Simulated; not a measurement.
Results of a calculation; reference values are marked as such.
Coulomb parameter of the 6d shell of the dubnium ion Db+ in the model configuration [Rn] 5f14 6d3 7s1, as a second difference U = [E(n + 0.5) + E(n - 0.5) - 2 E(n)] / (0.5)^2 with all orbitals relaxed. "Bare": the charge of the atom changes with n. "Screened": the 7s shell takes up the change at fixed total charge, which measures U(6d,6d) + U(7s,7s) - 2 U(6d,7s). Level of theory: Dirac Kohn-Sham, PBE, spin-unpolarised, spherical densities, finite nucleus; open shells are shared between the two j in proportion to 2j + 1; Fermi nuclear charge, rms radius 5.96 fm (estimated from 0.836 A^(1/3) + 0.57 fm) (a radial shooting solver on a logarithmic mesh with Libxc functionals).

start: configuration [Rn] 5f14 6d3 7s1; E - E(n) (eV) 0.000
bare +0.5: configuration [Rn] 5f14 6d3.5 7s1; E - E(n) (eV) -3.921
bare -0.5: configuration [Rn] 5f14 6d2.5 7s1; E - E(n) (eV) 5.953
screened +0.5: configuration [Rn] 5f14 6d3.5 7s0.5; E - E(n) (eV) 1.515
screened -0.5: configuration [Rn] 5f14 6d2.5 7s1.5; E - E(n) (eV) -1.452

U(bare) = 8.126 eV, U(screened by 7s) = 0.255 eV.

Time and hardware: 5 timed runs behind this took 0.23 to 0.24 s of wall time each (median 0.23 s), on one thread (processor not recorded).
